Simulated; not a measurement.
Reaction (formal exchange of groups at the Si–Si bond): `N[SiH](O)[Si](N)(F)F` + `NCN` → `N[Si](N)(F)F` + `NC[SiH](N)O`

Gas-phase electronic energies from the program, PBE0-D4/def2-TZVP geometries. CBS: MP2 limit from def2 TZ/QZ plus the TZ coupled-cluster correction, frozen cores. DFT in def2-TZVPP. B3LYP here is the variant with VWN-RPA as its local correlation; programs differ in this. Each species was taken in one conformer, which may not be the lowest.

`N[SiH](O)[Si](N)(F)F`:

Z-matrix (Å, degrees):
```
Si
O 1 1.656
Si 1 2.344 2 108.2
N 1 1.703 2 117.6 3 117.9
H 1 1.481 2 102.3 3 -122.0
H 2 0.959 1 116.7 3 -57.3
N 3 1.694 1 110.0 2 -8.7
F 3 1.602 1 110.8 2 109.6
F 3 1.599 1 112.2 2 -136.0
H 4 1.006 1 124.0 2 73.1
H 4 1.006 1 122.4 2 -95.2
H 7 1.007 3 119.7 1 -34.6
H 7 1.008 3 123.2 1 172.6
```

`NCN`:

Cartesian coordinates in Å:
```
N 1.187 -0.083 -0.617
C 0.130 0.458 0.197
N -0.936 -0.495 0.482
H 1.473 -0.981 -0.245
H 0.868 -0.240 -1.565
H -0.220 1.377 -0.296
H 0.554 0.758 1.160
H -1.539 -0.154 1.221
H -1.518 -0.640 -0.336
```

`N[Si](N)(F)F`:

```xyz
9

N    -0.726   -0.144   -1.250
Si    0.318   -0.402    0.045
N     0.173    0.841    1.172
F    -0.021   -1.870    0.558
F     1.872   -0.467   -0.294
H    -0.757    0.737   -1.733
H    -1.063   -0.906   -1.813
H    -0.723    1.132    1.522
H     0.927    1.078    1.793
```

`NC[SiH](N)O`:

Cartesian coordinates in Å:
```
N 1.556 -0.585 -0.658
C 1.058 -0.156 0.649
Si -0.780 0.148 0.475
N -1.166 1.323 -0.706
O -1.350 -1.342 0.039
H 2.556 -0.744 -0.638
H 1.119 -1.459 -0.922
H 1.269 -0.854 1.475
H 1.526 0.797 0.915
H -1.405 0.621 1.742
H -0.606 1.394 -1.541
H -1.568 2.206 -0.442
H -2.208 -1.348 -0.388
```

Question: Is it downhill or uphill in electronic energy at CCSD(T)/CBS, and by how much? (Estimate.)

Answer: Computed: Downhill: ΔE = -37.0 kcal/mol.

Question: What do these levels give: r2SCAN-D4, B3LYP-D4, ωB97X-V, r2SCAN, SCS-MP2/def2-TZVPP, CCSD/def2-TZVPP? (An estimate is asked.)

Answer: The calculation gave: r2SCAN-D4 -35.8, B3LYP-D4 -34.4, ωB97X-V -34.8, r2SCAN -35.9, SCS-MP2/def2-TZVPP -37.9, CCSD/def2-TZVPP -37.5 kcal/mol.

Largest T1 diagnostic among the species: 0.012.

From PBE to PBE0 (25 % exact exchange), in def2-TZVPP and without D4, ΔE moves by −3.2 kcal/mol.

Wall times of runs on species here (9 to 13 atoms): PBE0-D4/def2-TZVPP single point (4 runs), 1.8 to 12 s each on 2 to 4 threads, plus one NVIDIA H100 GPU for one of the runs; r2SCAN-D4/def2-TZVPP single point (4 runs), 2.7 to 16 s each on 2 to 4 threads, plus one NVIDIA H100 GPU for one of the runs; PBE0-D4/def2-TZVP relaxation (4 runs), 14 s to 1.8 min each on 2 to 4 threads, plus one NVIDIA H100 GPU for one of the runs; PBE0-D4/def2-TZVP vibrational analysis (2 runs), 65 s to 6.4 min each on 2 to 4 threads. They ran on various AMD EPYC and Arm Neoverse processors. The hosts and some GPUs were shared, and the program was a development build.
